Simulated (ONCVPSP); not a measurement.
Pseudopotentials across the periodic table

Generated with ld1.x 7.5 (TM, RRKJ, ultrasoft, PAW), atompaw 4.2 or ONCVPSP 4.0.1. The cutoff is in Ry: for ld1.x and atompaw files where the sum of valence levels is converged to 10 mRy in a Bessel basis, for ONCV files where the hardest occupied wave has 1 mHa per electron of residual kinetic energy. The error is the largest all-electron minus pseudo excitation energy over each file’s own test configurations (ionisations up to +4, promotions, holes and added fractions of an electron), all of which were solved. The labels leave out finer settings (local radius, basis sizes, second energies), which also bear on the numbers. Spin-polarised tests are not counted. The rows are a selection from randomly drawn settings: files with unsolved tests, undetermined cutoffs or missed reference levels are left out.

A true bound ghost makes a file unfit for plane-wave use even where its test errors are small: the radial tests pick states by their node count and pass the ghost by.

| element | potential | cutoff (Ry) | largest error (meV) | bound ghosts |
| --- | --- | --- | --- | --- |
| He | ONCV, LDA (Perdew-Wang 92), scalar-relativistic, rc 0.55/0.45 (sp), local smoothed, core correction no, reference 1s2, qcut 11/16.6, projectors 1/2 | 152 | +7.7 | none |
| Ni | ONCV, PBEsol, scalar-relativistic, rc 1.30/1.00/0.95/1.20 (spdf), local smoothed, core correction yes, reference 3s2 3p6 3d8 4s2, qcut 8.1/14.8/13.9/10.6, projectors 2/2/1/2 | 166 | -18 | none |
| Sr | ONCV, PBE, fully relativistic, rc 2.50/2.45/2.75 (spd), local smoothed, core correction yes, reference 4s2 4p6 5s2, qcut 5.4/4.3/4, projectors 2/2/2 | 15 | -2.7 | none |
| Pd | ONCV, PBE, scalar-relativistic, rc 1.70/0.95/1.85 (spd), local smoothed, core correction yes, reference 4s2 4p6 4d9 5s1, qcut 5.8/10.3/9.8, projectors 2/1/2 | 98 | -4.6 | none |
| In | ONCV, PBE, scalar-relativistic, rc 2.15/2.60 (sp), local smoothed, core correction yes, reference 5s1 5p2, qcut 2.5/3.4, projectors 2/1 | 37 | -133 | none |
| I | ONCV, PBEsol, scalar-relativistic, rc 1.75/1.70/1.05 (spd), local smoothed, core correction no, reference 4d10 5s1.75 5p5.25, qcut 3.6/5/13.9, projectors 2/3/2 | 118 | -389 | s, p |
| U | ONCV, PBE, scalar-relativistic, rc 4.30/1.70/4.00/1.40 (spdf), local f, core correction yes, reference 5f3 6p6 6d1, qcut 1.9/3.9/3.7/7.7, projectors 2/2/2/0 | 252 | -59 | none |

Task: Fill in the row for Cl: ONCV, PBE, scalar-relativistic, rc 1.20/1.10/1.30 (spd), local smoothed, core correction yes, reference 3s2 3p4.5, qcut 4.7/9.1/6.7, projectors 3/2/2.

Result: cutoff 69 Ry, largest error +3.3 meV, bound ghosts: s, p.

Task: Fill in the row for Ce: ONCV, PBE, fully relativistic, rc 2.75/2.30/3.25/1.15 (spdf), local smoothed, core correction no, reference 4f1 5s2 5p6 5d1 6s2, qcut 5.6/5.7/5.9/17.5, projectors 3/2/2/2.

Result: cutoff 215 Ry, largest error +5.2 meV, bound ghosts: none.

Time and hardware: 9 timed runs behind this took 1.8 to 11 s of wall time each (median 4.7 s), on one thread (processor not recorded).
